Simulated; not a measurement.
Start from `C[SiH](N)[GaH2]` and change one atom or group to get `C[SiH](N)[CH2][AlH2]`.

PBE0-D4/def2-TZVP geometries, multiplicity 1. Each molecule was computed in one conformer, which needn't be the lowest.

Scalar relativity is left out up to krypton.

```json
{"property": "HOMO–LUMO gap (B3LYP/def2-TZVPP) / eV", "`C[SiH](N)[GaH2]`": "4.61"}
{"property": "HOMO energy (PBE0/def2-TZVPP) / eV", "`C[SiH](N)[GaH2]`": "-6.91"}
{"property": "HOMO–LUMO gap (PBE0/def2-TZVPP) / eV", "`C[SiH](N)[GaH2]`": "5.05"}
{"property": "size of the dipole moment (PBE/def2-TZVPP) / D", "`C[SiH](N)[GaH2]`": "1.44"}
{"property": "HOMO–LUMO gap (PBE/def2-TZVPP) / eV", "`C[SiH](N)[GaH2]`": "3.05"}
{"property": "zero-point energy (PBE0-D4/def2-TZVP) / kJ/mol", "`C[SiH](N)[GaH2]`": "222.6"}
```

(1) Give the same properties after the change, and the shifts. (An estimate is asked.)

Answers

(1) The program gave:
| property | `C[SiH](N)[CH2][AlH2]` | shift |
| --- | --- | --- |
| HOMO–LUMO gap (B3LYP/def2-TZVPP) / eV | 5.37 | 0.76 |
| HOMO energy (PBE0/def2-TZVPP) / eV | -7.12 | -0.21 |
| HOMO–LUMO gap (PBE0/def2-TZVPP) / eV | 5.80 | 0.75 |
| size of the dipole moment (PBE/def2-TZVPP) / D | 0.91 | -0.53 |
| HOMO–LUMO gap (PBE/def2-TZVPP) / eV | 3.67 | 0.62 |
| zero-point energy (PBE0-D4/def2-TZVP) / kJ/mol | 291.1 | 68.5 |

With PBE0 the HOMO falls by 0.21 eV and the LUMO rises by 0.56 eV, so the gap widens by about 0.77 eV. PBE moves the HOMO by -0.04 eV and ωB97M-V by -0.42 eV. The zero-point energy changes by 68.5 kJ/mol with +9 modes. Dipoles are sizes alone; their direction can turn.

B3LYP here is the variant with VWN-RPA as its local correlation; programs differ in this.

Positive LUMOs are unbound, so they and the gaps depend on the basis.

Wall-clock times of runs on species here (12 to 15 atoms): PBE0-D4/def2-TZVPP single point (2 runs), 4.2 to 4.5 s each; B97M-V/def2-TZVPP single point (2 runs), 11 to 13 s each; wB97M-V/def2-TZVPP single point (2 runs), 16 to 18 s each; PBE0-D4/def2-TZVP relaxation (2 runs), 64 to 83 s each; PBE0-D4/def2-TZVP vibrational analysis (2 runs), 2.8 to 5 min each. They ran on 4 threads of Arm Neoverse V1 or Arm Neoverse V2. The hosts were shared, so the times are rough. The program was a development build.
